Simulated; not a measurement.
Species: Rn40+. Configuration: [Kr] 4d8 4f2 (not the ground configuration). Calculated with a radial shooting solver on a logarithmic mesh with Libxc functionals: scalar-relativistic Kohn-Sham, SCAN, spin-polarised, spherical densities, finite nucleus; open shells are filled with parallel spins first (spin-orbit coupling, left out, can overturn this in heavy ions); meta-GGA in the generalised Kohn-Sham scheme; Fermi nuclear charge, rms radius 5.6915 fm.

Radial electron density D(r) = 4 pi r^2 rho(r):

```
   r/bohr * D(r) (the largest magnitude, 163, reaches the edge; | marks zero)
 0.001429 |        *
 0.001845 |           *
 0.002384 |               *
 0.003079 |                    *
 0.003977 |                          *
 0.005097 |                                *
 0.006584 |                                     *
 0.008505 |                                        *
  0.01099 |                                        *
  0.01419 |                                     *
  0.01833 |                                   *
  0.02368 |                                     *
  0.03059 |                                            *
  0.03951 |                                                     *
  0.05104 |                                                      *
  0.06593 |                                               *
  0.08517 |                                           *
     0.11 |                                                *
   0.1421 |                                                *
   0.1836 |                                 *
   0.2371 |                      *
   0.3039 |                        *
   0.3925 |                   *
   0.5071 |      *
    0.655 |*
   0.8461 *
    1.093 *
```

D(r) has 4 maxima, at r = 0.00974, 0.0464, 0.127, 0.316 bohr, and minima at 0.0192, 0.0831, 0.245 bohr, inside which lie 1.87, 11.01, 29.44 electrons.

Time and hardware: the calculation behind this took 0.18 s on one thread (processor not recorded).
